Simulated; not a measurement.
`N[Si](N)(F)F` + `CC` → `CC[Si](N)(N)F` + H–F  (formal exchange of groups at the Si–F bond)

Isolated molecules relaxed with PBE0-D4/def2-TZVP; ΔE leaves out vibrations. CCSD(T)/CBS is the MP2 limit (def2-TZVPP, def2-QZVPP) plus CCSD(T) − MP2 in def2-TZVPP, frozen cores. This one scheme is used for every species. DFT in def2-TZVPP. B3LYP here is the variant with VWN-RPA as its local correlation; programs differ in this. Each species was taken in one conformer, which may not be the lowest.

| level | ΔE (kJ/mol) | difference from CCSD(T)/CBS |
| --- | --- | --- |
| PBE0-D4 | 159.2 | -5.3 |
| B3LYP-D4 | 168.8 | 4.3 |
| PBE | 162.9 | -1.6 |
| B3LYP | 181.5 | 17.0 |
| HF/def2-TZVPP | 199.5 | 35.0 |
| SCS-MP2/def2-TZVPP | 171.2 | 6.7 |
| CCSD/def2-TZVPP | 170.8 | 6.3 |
| HF/def2-QZVPP | 201.6 | 37.1 |
| MP2/def2-QZVPP | 164.0 | -0.5 |
| HF/CBS(def2) | 201.9 | 37.4 |
| CCSD(T)/CBS | 164.5 | 0 |

Largest T1 diagnostic among the species: 0.010.

From PBE to PBE0 (25 % exact exchange), in def2-TZVPP and without D4, ΔE moves by +3.8 kJ/mol. In def2-TZVPP, CCSD(T) changes the Hartree–Fock value by −33.4 kJ/mol (the triples alone add −4.7 kJ/mol) and MP2 changes it by −35.3 kJ/mol. The D4 term adds −12.8 kJ/mol with B3LYP and −7.5 kJ/mol with PBE0; it sums over pairs of atoms, weighted by their polarisabilities, and B3LYP, whose exchange is more repulsive, gets the larger term.

CCSD(T)/CBS has its own doubt, a few kJ/mol and more with outer-core shells, so smaller differences from it don't rank the levels.

Wall times of runs on species here (2 to 15 atoms): PBE0-D4/def2-TZVPP single point (4 runs), 0.15 to 12 s each on 2 to 4 threads, plus one NVIDIA H100 GPU for one of the runs; CCSD(T)/def2-QZVPP single point (2 runs), 0.75 s to 4.8 min each on 2 threads. They ran on AMD EPYC or AMD EPYC 7R13 (where recorded). Some hosts and some GPUs were shared, and the program was a development build.
